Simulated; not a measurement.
The numbers below are computed, except where a source is named.
The polonium ion Po69+, 15 electrons, occupied as [Ne] 3s2 3p3 (the NIST ground configuration).

Code: a radial shooting solver on a logarithmic mesh with Libxc functionals. Model: scalar-relativistic Kohn-Sham, PBE, spin-unpolarised, spherical densities, point nucleus.

Energy parts (eV):
total: -444869.28
kinetic: 525089.84
electron-nucleus: -1002886.94
Hartree: 38061.95
exchange-correlation: -5134.13

Orbitals (lengths in bohr, moments of r in powers of bohr):
orbital  occ.  eigenvalue (eV)      <r^2>  <1/r>
1s          2        -99324.57  0.0003348  105.4
2s          2        -22633.94   0.004958  25.03
2p          6        -20186.82   0.004231  21.76
3s          2        -9082.202    0.02814  10.01
3p          3        -8370.082    0.02824  9.078

The highest occupied level is 3p at -8370.1 eV. For comparison, the ionisation energy in NIST's Atomic Spectra Database is 8240 eV (theoretical). In exact Kohn-Sham theory the highest level is minus the ionisation energy; the functional's error, spin-orbit coupling or QED terms that a run lacks, the filling of open shells and the uncertainty of a tabulated value can all part the two. The density falls to 0.001 e/bohr^3 at r = 0.49 bohr. Summed over all electrons, <r^2> = 0.1770 bohr^2, which gives a Langevin (diamagnetic) susceptibility term of -0.14 x 10^-6 cm^3/mol.

Beside tabulated values, note that spin-unpolarised runs miss the spin-polarisation part of the exchange energy of open shells, and scalar-relativistic runs lack spin-orbit coupling.

Timing: the calculation behind this took 0.06 s of wall time on one thread (processor not recorded).
